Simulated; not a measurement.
Neutral caesium, 55 electrons, occupied as [Xe] 6s1.

Method: non-relativistic Kohn-Sham, PBE, spin-polarised, spherical densities, point nucleus; open shells are filled with parallel spins first (spin-orbit coupling, left out, can overturn this in heavy ions); relativity is left out, which matters for an element this heavy; computed with a radial shooting solver on a logarithmic mesh with Libxc functionals.

Energy parts (eV):
total: -205610.91
kinetic: 205539.06
electron-nucleus: -487406.65
Hartree: 81323.32
exchange-correlation: -5066.64

Orbitals (lengths in bohr, moments of r in powers of bohr; <r^-3> diverges for s and p1/2; r(90%) holds 90 % of the orbital's charge):
\begin{tabular}{lrrrrrr}
orbital & occ. & eigenvalue (eV) & r(90%) & <r^4> & <r> & <r^-3> \\ \hline
1s up & 1 & -34232.44 & 0.0491 & 2.632e-06 & 0.02763 & - \\
1s down & 1 & -34232.44 & 0.0491 & 2.632e-06 & 0.02763 & - \\
2s up & 1 & -5228.214 & 0.182 & 0.0004626 & 0.1187 & - \\
2s down & 1 & -5228.212 & 0.182 & 0.0004626 & 0.1187 & - \\
2p up & 3 & -4926.657 & 0.163 & 0.0002997 & 0.1010 & 5510 \\
2p down & 3 & -4926.655 & 0.163 & 0.0002997 & 0.1010 & 5510 \\
3s up & 1 & -1085.551 & 0.459 & 0.01888 & 0.3132 & - \\
3s down & 1 & -1085.548 & 0.459 & 0.01888 & 0.3132 & - \\
3p up & 3 & -957.2859 & 0.454 & 0.01790 & 0.3034 & 1051 \\
3p down & 3 & -957.2829 & 0.454 & 0.01790 & 0.3034 & 1051 \\
3d up & 5 & -718.6849 & 0.429 & 0.01414 & 0.2740 & 172.7 \\
3d down & 5 & -718.6821 & 0.429 & 0.01414 & 0.2740 & 172.7 \\
4s up & 1 & -203.4677 & 1.04 & 0.5119 & 0.7246 & - \\
4s down & 1 & -203.4610 & 1.04 & 0.5119 & 0.7245 & - \\
4p up & 3 & -157.2768 & 1.10 & 0.6226 & 0.7521 & 214.3 \\
4p down & 3 & -157.2693 & 1.10 & 0.6225 & 0.7521 & 214.3 \\
4d up & 5 & -77.4493 & 1.26 & 1.074 & 0.8314 & 28.04 \\
4d down & 5 & -77.4390 & 1.26 & 1.073 & 0.8314 & 28.04 \\
5s up & 1 & -24.7722 & 2.63 & 20.84 & 1.817 & - \\
5s down & 1 & -24.7275 & 2.62 & 20.65 & 1.814 & - \\
5p up & 3 & -13.6510 & 3.12 & 41.45 & 2.109 & 25.52 \\
5p down & 3 & -13.5736 & 3.10 & 40.34 & 2.100 & 25.71 \\
6s up & 1 & -2.1935 & 8.61 & 2343 & 5.826 & - \\
\end{tabular}

The highest occupied level is 6s up at -2.193 eV. The density falls to 0.001 e/bohr^3 at r = 4.73 bohr. The electron density at the nucleus is 1.177e+05 e/bohr^3. Spin moment in Bohr magnetons: 1. The spin density at the nucleus is 2.568 e/bohr^3 (1s 0.010, 2s 0.003, 3s 0.000, 4s -0.002, 5s -0.079, 6s 2.637). Virial ratio -V/T = 2.00035.

Timing: the calculation behind this took 0.23 s of wall time on one thread (processor not recorded).
